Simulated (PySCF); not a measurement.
F2Sb (SMILES [F][Sb][F]), doublet, geometry from GFN2-xTB (the spin is typed, not shown lowest) (core potentials on Sb).

The PySCF input:
```python
from pyscf import gto, scf, dft

mol = gto.M(
    atom='''
Sb    0.31771594    0.14976653    0.12006733
F    -1.05374455    0.63895176   -1.26017625
F    -0.74664576   -1.48762875    0.57979471
''',
    basis='def2-svp',
    ecp={'Sb': 'def2-svp'},
    spin=1,
    verbose=4,
)

mf = dft.UKS(mol)
mf.xc = 'wb97x'
mf = mf.density_fit(auxbasis='def2-universal-jkfit')
mf.kernel()
```

Task: What does this run give for the dipole moment, nuclear repulsion energy?

Result: 
```
Item                            Value
------------------------  -----------
dipole moment                  4.27 D
nuclear repulsion energy  124.3476 Eh
```

These values belong to the state on which the SCF converged, which isn't shown to be the lowest.
